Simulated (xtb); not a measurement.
xtb was given this input:
```
$ xtb mol.xyz --gfn 0 --chrg -1 --json

# file mol.xyz
12

C     -1.06514247     0.87482569     0.43475673
C     -0.05631395    -0.08634724    -0.35637564
C      1.36727898     0.35345142     0.03385904
N     -0.19281555    -1.43681428    -0.14850170
H     -0.87820380     1.93179625     0.21920061
H     -0.95925455     0.70554949     1.50642648
H     -2.09123350     0.63863292     0.15005314
H     -0.20006760     0.30094421    -1.46976841
H      1.52370475     1.42090237    -0.14504011
H      1.53379266     0.13923126     1.08826481
H      2.09321071    -0.21361486    -0.54565673
H     -1.14717516    -1.71732097    -0.43740874
```

### Question
What partial charges in atom order does GFN0-xTB (xtb) give?

### Answer
C1 -0.44, C2 0.57, C3 -0.37, N4 -1.16, H5 0.01, H6 0.06, H7 0.02, H8 -0.11, H9 -0.01, H10 0.06, H11 0.05, H12 0.31

### Question
What total energy does GFN0-xTB give?

### Answer
-413.2932 eV

### Question
What is the computed HOMO-LUMO gap (GFN0-xTB)?

### Answer
7.12 eV
